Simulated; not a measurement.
The same bond dissociation along the group B, Al, In.

Computed with an electronic-structure code on PBE0-D4/def2-TZVP structures; ΔE is electronic, products minus reactants. CCSD(T)/CBS adds triple-zeta CCSD(T) − MP2 to the extrapolated MP2 energy (def2 sets, frozen cores). This one scheme is used for every species. DFT in def2-TZVPP. Open shells (•) are unrestricted, without spin–orbit coupling. def2 core potentials past Kr. For In outer-core shells are correlated without core-valence functions, which leaves a few kJ/mol of doubt a bond. One conformer a species, not always the lowest.

| reaction | ωB97X-V (eV) | CCSD(T)/def2-SVP (eV) | CCSD(T)/CBS(def2) (eV) |
| --- | --- | --- | --- |
| `COB(C)N` → `CO[B]N`• + `[CH3]`• | 4.80 | 4.62 | 4.75 |
| `C[O][Al]([CH3])[NH2]` → `C[O][Al][NH2]`• + `[CH3]`• | 3.87 | 3.64 | 3.82 |
| `C[O][In]([CH3])[NH2]` → `C[O][In][NH2]`• + `[CH3]`• | 2.99 | 2.70 | 3.00 |

Largest T1 diagnostic: 0.021, for `C[O][In][NH2]`•.

Wall times of runs on species here: PBE0-D4/def2-TZVP vibrational analysis (7 runs), 3.1 s to 4.1 min each. They ran on 2 to 4 threads of various AMD EPYC, Arm Neoverse and Intel Xeon processors (where recorded), plus one NVIDIA H100 GPU for one of the runs. Some shared hosts and GPUs; development build.
